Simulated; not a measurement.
Reactions of BFH₄O₂Si (`OB(F)O[SiH3]`).

Calculated with an electronic-structure code (gas phase, PBE0-D4/def2-TZVP geometries, no zero-point term in ΔE). CBS: MP2 limit from def2 TZ/QZ plus the TZ coupled-cluster correction, frozen cores. This one scheme is used for every species. Functionals use def2-TZVPP. Elements past krypton have def2 core potentials. For Ge, Se, W outer-core shells are correlated without core-valence functions, which leaves a few kJ/mol of doubt a bond. Scalar relativity is left out up to krypton. One conformer a species, not always the lowest.

| reaction | CCSD(T)/CBS(def2) (kJ/mol) |
| --- | --- |
| `OB(F)O[SiH3]` + NH₃ → `NB(O)O[SiH3]` + H–F | ? |
| `OB(F)O[SiH3]` + `CO[SiH3]` → `CO[SiH2]B(O)F` + `O[SiH3]` | 146 |
| `OB(F)O[SiH3]` + `NN[SiH3]` → `NN([SiH3])[SiH3]` + `OB(O)F` | 33 |
| `OB(F)O[SiH3]` + NH₃ → `NB(O)F` + `O[SiH3]` | 36 |
| `OB(F)O[SiH3]` + `O[SiH2][SeH]` → `O[SiH2][Se][SiH3]` + `OB(O)F` | 20 |
| `OB(F)O[SiH3]` + `C=CB(F)CC` → `CCB(O)O[SiH3]` + `C=CB(F)F` | -15 |
| `OB(F)O[SiH3]` + `[CH3][W]([NH2])(=[O])=[S]` → `NB(O)O[SiH3]` + `[CH3][W](=[O])([F])=[S]` | 14 |
| `OB(F)O[SiH3]` + `CNC` → `CN(C)B(O)F` + `O[SiH3]` | ? |
| `OB(F)O[SiH3]` + `C[O][Ge][F]` → `COB(F)O[SiH3]` + `[OH][Ge][F]` | -1 |
| `OB(F)O[SiH3]` + `[NH2][AlH2]` → `OB(F)[NH][AlH2]` + `O[SiH3]` | ? |

Question: Fill in the missing values. (Best estimate.)

Answer: the program gave: `OB(F)O[SiH3]` + NH₃ → `NB(O)O[SiH3]` + H–F: +47.4 kJ/mol; `OB(F)O[SiH3]` + `CNC` → `CN(C)B(O)F` + `O[SiH3]`: +27.0 kJ/mol; `OB(F)O[SiH3]` + `[NH2][AlH2]` → `OB(F)[NH][AlH2]` + `O[SiH3]`: +30.7 kJ/mol.

Largest T1 diagnostic: 0.023, for `[CH3][W](=[O])([F])=[S]`.

Wall-clock times of runs on species here (2 to 15 atoms): PBE0-D4/def2-TZVPP single point (25 runs), 0.15 to 22 s each on 2 to 4 threads, plus one NVIDIA H100 GPU for 2 of the runs; PBE0-D4/def2-TZVP vibrational analysis (20 runs), 1.2 s to 4.2 min each on 2 to 4 threads, plus one NVIDIA H100 GPU for one of the runs. They ran on various AMD EPYC, Arm Neoverse and Intel Xeon processors (where recorded). Some hosts and some GPUs were shared, so the times are rough. The program was a development build.
